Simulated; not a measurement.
Values are calculated unless marked as measured or tabulated.
Zr7+, 33 electrons, occupied as [Ne] 3s2 3p5 3d10 4s2 4p4 (not the ground configuration). Level of theory: scalar-relativistic Kohn-Sham, PBEsol, spin-polarised, spherical densities, finite nucleus; open shells are filled with parallel spins first (spin-orbit coupling, left out, can overturn this in heavy ions); Fermi nuclear charge, rms radius 4.2694 fm (a radial shooting solver on a logarithmic mesh with Libxc functionals).

Normalised radial functions P(r) = r R(r), r in bohr:

r	3p down	4p down
0.002097	0.0041	0.0017
0.002688	0.0064	0.0027
0.003472	0.0102	0.0043
0.004485	0.0162	0.0069
0.005793	0.0257	0.0109
0.007483	0.0405	0.0172
0.009589	0.0625	0.0266
0.01239	0.0969	0.0412
0.016	0.1480	0.0630
0.02067	0.2216	0.0943
0.0267	0.3232	0.1373
0.03449	0.4548	0.1930
0.0442	0.6050	0.2560
0.05709	0.7621	0.3210
0.07375	0.8761	0.3656
0.09526	0.8762	0.3584
0.1231	0.6812	0.2640
0.1577	0.2585	0.0708
0.2037	-0.3808	-0.2078
0.2631	-1.0605	-0.4727
0.3399	-1.5285	-0.5769
0.4391	-1.5901	-0.3978
0.5626	-1.2718	0.0426
0.7268	-0.7653	0.6007
0.9388	-0.3354	0.9940
1.213	-0.1006	1.0271
1.567	-0.0188	0.7351
2.007	-0.0021	0.3707
2.593	-0.0001	0.1189
3.35	0.0000	0.0220

3p down: eigenvalue -438.91 eV, 1 radial node at r = 0.176 bohr, <r> = 0.456 bohr, 90 % of the charge inside 0.690 bohr. 4p down: eigenvalue -126.53 eV, 2 radial nodes at r = 0.169, 0.551 bohr, <r> = 1.19 bohr, 90 % of the charge inside 1.73 bohr.

Run time: the calculation behind this took 0.17 s (wall time) on one thread (processor not recorded).
